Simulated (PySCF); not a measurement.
Finite-field polarisability of Pb⁺ (lead, charge +1)

[Xe] 4f14 5d10 6s2 6p1, 2P determinant. Computed with PySCF 2.14 in def2-QZVPPD with the def2 core potential (60 electrons) (8s6p5d4f1g, 88 functions), with a scalar-relativistic core potential. Frozen: 5s2 5p6 5d10. Energy changes in a uniform field (μhartree):

| axis | F (au) | HF | MP2 | CCSD | CCSD(T) |
| --- | --- | --- | --- | --- | --- |
| x | 0.0028 | -101.018 | -100.321 | -99.984 | -100.021 |
| x | 0.0056 | -404.158 | -401.369 | -400.019 | -400.167 |
| y | 0.0024 | -100.370 | -99.664 | -99.712 | -99.751 |
| y | 0.0048 | -401.889 | -399.048 | -399.235 | -399.389 |

By symmetry the remaining axis equals x.

(1) Derive α along x at CCSD(T) from the two fields.

(2) And the mean polarisability at each level?

Spin-orbit coupling, absent here, splits the open shell strongly.

## Answers

(1) With ΔE = −αF²/2 − γF⁴/24, α = −(16 ΔE(F) − ΔE(2F))/(6F²) = 25.51 bohr³.

(2) The components xx, yy, zz at CCSD(T) are 25.51, 34.62, 25.51, the third axis being equal by symmetry to one of the two computed. Means: HF 28.79, MP2 28.59, CCSD 28.54, CCSD(T) 28.55 bohr³.
